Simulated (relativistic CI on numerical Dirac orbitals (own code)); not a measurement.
## Bh XXXIX: q coefficients and field-shift factors

Method of calculation: Dirac-Coulomb-Breit CI, separate exchange-only KLI orbitals for each configuration, derivatives by finite differences, unscaled Slater integrals, QED left out (own radial code, finite nucleus).

Configuration list (outside the closed core [Kr] 4d10 4f14): 5s2.5p6.5d, 5s2.5p6.5f, 5s2.5p5.5d2, 5s2.5p5.5d.5f, 5s2.5p6.6s, 5s.5p6.5d2, 5s2.5p6.6p. Double excitations out of closed p, d and f shells are left out; levels of such configurations are missing from the list, as are those of other unlisted configurations, and high levels can miss mixing partners.

With x = (α/α₀)² − 1 an excitation energy changes as ω = ω₀ + qx; K = 2q/ω₀ is the relative enhancement. Terms are leading LS components, so labels can repeat. The field-shift factor is F = δν/δ⟨r²⟩ for the transition from the lowest level.

Lowest level 5s2.5p6.5d 2D_3/2.

| Level | ω₀ (cm⁻¹) | q (cm⁻¹) | K | F (GHz/fm²) |
| --- | --- | --- | --- | --- |
| 5s2.5p6.5d 2D_5/2 | 252909 | 258400 | 2.04 | 67.6 |
| 5s2.5p5.5d2 4D°_3/2 | 1188007 | 76880 | 0.129 | 160 |
| 5s2.5p5.5d2 4D°_1/2 | 1196667 | 89690 | 0.15 | 163 |
| 5s2.5p5.5d2 4F°_5/2 | 1213573 | 80920 | 0.133 | 163 |
| 5s2.5p5.5d2 2G°_7/2 | 1223708 | 75710 | 0.124 | 161 |
| 5s2.5p5.5d2 2P°_3/2 | 1275262 | 84530 | 0.133 | 166 |
| 5s2.5p5.5d2 4D°_5/2 | 1421628 | 332600 | 0.468 | 227 |
| 5s2.5p5.5d2 4G°_9/2 | 1444698 | 333200 | 0.461 | 228 |
| 5s2.5p5.5d2 4F°_7/2 | 1448514 | 336900 | 0.465 | 230 |
| 5s2.5p5.5d2 4D°_3/2 | 1461075 | 339000 | 0.464 | 227 |
| 5s2.5p5.5d2 4P°_5/2 | 1464033 | 337300 | 0.461 | 229 |
| 5s2.5p5.5d2 2H°_11/2 | 1474319 | 334700 | 0.454 | 231 |
| 5s2.5p5.5d2 2G°_7/2 | 1477422 | 333300 | 0.451 | 230 |
| 5s2.5p5.5d2 2S°_1/2 | 1489415 | 335200 | 0.45 | 227 |
| 5s2.5p5.5d2 2F°_7/2 | 1506935 | 336300 | 0.446 | 233 |
| 5s2.5p5.5d2 4D°_5/2 | 1510113 | 334000 | 0.442 | 232 |
| 5s2.5p5.5d2 4S°_3/2 | 1517438 | 336400 | 0.443 | 232 |
| 5s2.5p5.5d2 2G°_9/2 | 1525107 | 335300 | 0.44 | 233 |
| 5s2.5p5.5d2 2F°_5/2 | 1578949 | 322700 | 0.409 | 233 |
| 5s2.5p5.5d2 2D°_3/2 | 1615440 | 361900 | 0.448 | 181 |
| 5s2.5p5.5d2 2P°_1/2 | 1656069 | 339700 | 0.41 | 211 |
| 5s2.5p5.5d2 4G°_11/2 | 1697069 | 587700 | 0.693 | 296 |
| 5s2.5p5.5d2 2D°_5/2 | 1713006 | 591400 | 0.691 | 296 |

At this charge energies of transitions that change n are usually good to better than 1 %, and those within a shell (Δn = 0) to a few per cent.
